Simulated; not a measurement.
CH$_{7}$AlSiTe. Charge 0, multiplicity 1. Te takes the def2 core potential. The bonds changed during the relaxation, so this is another structure than the one it started from. The structure was optimised at the PBE0-D4/def2-TZVP level. It is one conformer, not always the lowest.

```xyz
11

C     0.966   -1.436   -0.797
Te   -1.052   -0.705   -0.911
Si   -0.946    0.360    1.471
Al   -0.277    1.908   -0.256
H     1.594   -0.666   -0.354
H     0.972   -2.340   -0.193
H     1.293   -1.647   -1.813
H    -2.342    0.229    1.973
H    -0.093   -0.610    2.215
H     1.271    1.973   -0.602
H    -1.386    2.934   -0.733
```

Problem. What is the dipole moment at ωB97M-V/def2-TZVPP? (An estimate is asked.)

Solution. The program gave: 1.77 D, with components (0.73, -1.60, 0.26) D in this frame, pointing from negative to positive charge.

Problem. And with PBE, r2SCAN, B3LYP? (An estimate is asked.)

Solution. The program gave: PBE 2.06 D, r2SCAN 2.11 D, B3LYP 1.90 D.

Problem. Give the Mulliken charges with ωB97M-V, r2SCAN, B3LYP in def2-TZVPP. (Estimate.)

Solution. Computed: 
| atom | ωB97M-V | r2SCAN | B3LYP |
| --- | --- | --- | --- |
| C1 | -0.50 | -0.33 | -0.45 |
| Te2 | 0.05 | 0.05 | 0.07 |
| Si3 | -0.05 | 0.01 | 0.02 |
| Al4 | 0.25 | 0.38 | 0.32 |
| H5 | 0.16 | 0.12 | 0.15 |
| H6 | 0.17 | 0.12 | 0.15 |
| H7 | 0.17 | 0.12 | 0.15 |
| H8 | 0.00 | -0.06 | -0.05 |
| H9 | -0.01 | -0.06 | -0.05 |
| H10 | -0.13 | -0.18 | -0.16 |
| H11 | -0.12 | -0.17 | -0.14 |

B3LYP here is the variant with VWN-RPA as its local correlation; programs differ in this.

Wall-clock times of runs on this molecule (11 atoms): PBE0-D4/def2-TZVPP single point, 1.5 s; wB97M-V/def2-TZVPP single point, 5.5 s; PBE0-D4/def2-TZVP relaxation, 14 s. They ran on 4 threads of AMD EPYC 9R45. The hosts were shared, and the program was a development build.
